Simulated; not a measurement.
Values are calculated unless marked as measured or tabulated.
Cf87+, configuration [Ne] 3s1. Level of theory: Dirac Kohn-Sham, LDA (Slater exchange, Perdew-Wang correlation), spin-unpolarised, spherical densities, finite nucleus; Fermi nuclear charge, rms radius 5.84 fm (estimated from 0.836 A^(1/3) + 0.57 fm) (a radial shooting solver on a logarithmic mesh with Libxc functionals).

Normalised radial functions P(r) = r R(r) (large component), r in bohr:

```
   r/bohr * 1s1/2, o 2s1/2, + 2p1/2 (the largest magnitude, 7.24, reaches the edge; | marks zero, & curves that meet)
0.0007065                             |+  o     *
0.0008699                             |+   o     *
  0.00108                             |+   o       *
 0.001329                             |+    o        *
 0.001637                             | +    o        *
 0.002031                             | +     o         *
 0.002501                             | +     o           *
 0.003104                             |  +     o            *
 0.003821                             |   +    o              *
 0.004743                             |   +    o                *
 0.005839                             |    +   o                 *
 0.007247                             |      +o                  *
 0.008923                             |      o+                  *
  0.01099                             |    o    +              *
  0.01363                             | o         +          *
  0.01679                           o |             +    *
  0.02083                      o      |              &
  0.02565                  o          |          *    +
  0.03184               o             |      *         +
   0.0392             o               |   *           +
  0.04865             o               | *           +
   0.0599               o             |*         +
  0.07375                  o          *       +
  0.09153                      o      *    +
   0.1127                          o  * +
   0.1399                            o*+
   0.1722                             &
   0.2137                             &
   0.2631                             &
   0.3266                             &
   0.4021                             &
```

1s1/2: eigenvalue -144422 eV, 0 radial nodes, <r> = 0.0124 bohr, 90 % of the charge inside 0.0231 bohr. 2s1/2: eigenvalue -34709 eV, 1 radial node at r = 0.0149 bohr, <r> = 0.0506 bohr, 90 % of the charge inside 0.0803 bohr. 2p1/2: eigenvalue -34032 eV, 0 radial nodes, <r> = 0.0404 bohr, 90 % of the charge inside 0.0689 bohr.

Time and hardware: the run behind this took 0.04 s on one thread (processor not recorded).
